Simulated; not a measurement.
Ac31+, 58 electrons, occupied as [Kr] 4d10 4f12. Method: scalar-relativistic Kohn-Sham, PBEsol, spin-unpolarised, spherical densities, finite nucleus; Fermi nuclear charge, rms radius 5.6697 fm; computed with a radial shooting solver on a logarithmic mesh with Libxc functionals.

Unscreened Slater integrals over Kohn-Sham orbitals (hartree).

integral     value
F0(4f,4f)   2.5710
F2(4f,4f)   1.3442
F4(4f,4f)  0.87251
F6(4f,4f)  0.63680
F0(4f,4d)   2.4989
F2(4f,4d)   1.2494
F4(4f,4d)  0.81194
G1(4f,4d)   1.3490
G3(4f,4d)  0.90672
G5(4f,4d)  0.65898
F0(4f,4p)   2.5312
F2(4f,4p)   1.2842
G2(4f,4p)   1.0660
G4(4f,4p)  0.76748
F0(4f,4s)   2.6167
G3(4f,4s)  0.95012
F0(4d,4d)   2.4677
F2(4d,4d)   1.2611
F4(4d,4d)  0.85372
F0(4d,4p)   2.4956
F2(4d,4p)   1.2838
G1(4d,4p)   1.6137
G3(4d,4p)   1.0248
F0(4d,4s)   2.5706
G2(4d,4s)   1.2829
F0(4p,4p)   2.5296
F2(4p,4p)   1.3218
F0(4p,4s)   2.6063
G1(4p,4s)   1.7526
F0(4s,4s)   2.6935

Derived for the open shells (J is the average intra-shell exchange parameter used in DFT+U). 4f: F4/F2 = 0.649, F6/F2 = 0.474, J = (286 F2 + 195 F4 + 250 F6)/6435 = 0.1109 hartree.

Cost: the calculation behind this took 0.14 s of wall time on one thread (processor not recorded).
